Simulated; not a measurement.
Results of a calculation; reference values are marked as such.
Question: Coherent X-ray form factor from a spherical all-electron density. Level of theory: Dirac Kohn-Sham, PBE, spin-unpolarised, spherical densities, finite nucleus; Fermi nuclear charge, rms radius of each element as measured or else 0.836 A^(1/3) + 0.57 fm (a radial shooting solver on a logarithmic mesh with Libxc functionals).

| sin(theta)/lambda (1/angstrom) | f0 (electrons) |
|---|---|
| 0.05 | 67.785 |
| 0.1 | 67.149 |
| 0.15 | 66.117 |
| 0.2 | 64.725 |
| 0.25 | 63.024 |
| 0.3 | 61.071 |
| 0.4 | 56.647 |
| 0.5 | 51.915 |
| 0.6 | 47.248 |
| 0.8 | 38.943 |
| 1 | 32.350 |
| 1.25 | 26.119 |
| 1.5 | 21.580 |
| 2 | 16.175 |

The species is in the configuration that NIST lists as its ground one. Which atom or ion scatters so?

Answer: The radon ion Rn18+, [Xe] 4f14. Extrapolating in s^2 from the first two rows gives f0(0) = 68.0, near the electron count 68; among species with that count, the fall with angle is slower the higher Z, and the table is that of Z = 86; from so few rows the species is fixed only to a neighbour or two.

Cost: the calculation behind this took 2.9 s (wall time) on one thread (processor not recorded).
